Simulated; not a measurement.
Results of a calculation; reference values are marked as such.
Ac LXII, configuration [Ar] 3d10. Code: a radial shooting solver on a logarithmic mesh with Libxc functionals. Model: non-relativistic Kohn-Sham, TPSS, spin-polarised, spherical densities, point nucleus; meta-GGA in the generalised Kohn-Sham scheme; relativity is left out, which matters for an element this heavy.

Radial electron density D(r) = 4 pi r^2 rho(r):

r (bohr)  D(r) (e/bohr)
0.001021          5.521
0.001298          8.493
0.00165           12.89
0.002097          19.24
0.002645          27.77
0.003362          39.51
0.004274          54.33
0.005434          71.57
0.006853          88.79
0.008711          104.1
0.01107           113.2
0.01408           113.7
0.01775           108.2
0.02257           104.4
0.02869           112.6
0.03648           134.3
0.046             154.6
0.05848           155.0
0.07434           135.5
0.0945            124.3
0.1192            132.8
0.1515            128.5
0.1926            84.73
0.2448            32.40
0.3088            6.696
0.3925           0.5748
0.499           0.01726
0.6344        0.0001387

D(r) has 3 maxima, at r = 0.0127, 0.0519, 0.132 bohr, and minima at 0.0222, 0.0938 bohr, inside which lie 1.94, 11.74 electrons.

The run behind this needed 0.12 s on one thread (processor not recorded).
